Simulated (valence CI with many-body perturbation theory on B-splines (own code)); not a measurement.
Which ion has this spectrum?

A relativistic CI+MBPT calculation for an atom or ion with 31 electrons gives these levels (Ry):

```csv
J,Parity,E,g
1/2,odd,0.000,0.65
1/2,even,12.241,2.06
3/2,odd,32.882,1.32
3/2,even,43.532,1.62
5/2,even,44.507,1.33
3/2,even,45.764,1.01
1/2,even,45.960,1.29
3/2,even,51.393,0.80
5/2,even,57.745,1.19
3/2,odd,57.926,1.31
3/2,odd,61.104,0.51
5/2,odd,62.037,1.02
1/2,odd,63.463,0.42
3/2,odd,63.743,1.25
```

The energies are calculated, and their last digits are not significant.

**Question.** Which is it?
A. Cm65+
B. Fm69+
C. Cf67+
D. Es68+

**Answer.** C. Cf67+, ground level (4s^2 4p1/2) J=1/2.

Cost: the run behind this took 1.7 min on one thread of Arm Neoverse V2. The host was shared, so the time is rough.
